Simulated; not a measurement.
All-electron atom: Lr LXXIII in [Ar] 3d10 4s2 4p1 (the NIST ground configuration). Calculated with a radial shooting solver on a logarithmic mesh with Libxc functionals: non-relativistic Kohn-Sham, PBE, spin-polarised, spherical densities, point nucleus; open shells are filled with parallel spins first (spin-orbit coupling, left out, can overturn this in heavy ions); relativity is left out, which matters for an element this heavy.

Normalised radial functions P(r) = r R(r), r in bohr:

```
   r/bohr * 3p down, o 3d down, + 4s up (the largest magnitude, 3.02, reaches the edge; | marks zero, & curves that meet)
0.0008839                             & +
 0.001124                             & +
 0.001417                             & +
 0.001802                             &  +
  0.00229                             &  +
 0.002888                             o*  +
 0.003672                             o*   +
 0.004668                             o *  +
 0.005886                             o *   +
 0.007483                             o   * +
 0.009513                             o    &
    0.012                             |o  +  *
  0.01525                             |o+       *
  0.01939                            +| o          *
  0.02445                         +   |   o          *
  0.03108                     +       |      o        *
  0.03951                    +        |          o  *
  0.04983                     +       |        *      o
  0.06335                          + *|                    o
  0.07989                 *           |    +                   o
   0.1016      *                      |           +              o
   0.1291  *                          |           +            o
   0.1628      *                      |  +               o
    0.207              *  +           |          o
   0.2631         +            *      |    o
   0.3318           +               * |o
   0.4218                    +        &
   0.5363                          +  &
   0.6763                             &
   0.8597                             &
```

3p down: eigenvalue -10061.2 eV, 1 radial node at r = 0.0625 bohr, <r> = 0.139 bohr, 90 % of the charge inside 0.205 bohr. 3d down: eigenvalue -9525.5 eV, 0 radial nodes, <r> = 0.120 bohr, 90 % of the charge inside 0.182 bohr. 4s up: eigenvalue -5375.7 eV, 3 radial nodes at r = 0.0186, 0.0686, 0.170 bohr, <r> = 0.278 bohr, 90 % of the charge inside 0.390 bohr.

The run behind this took 0.12 s of wall time on one thread (processor not recorded).
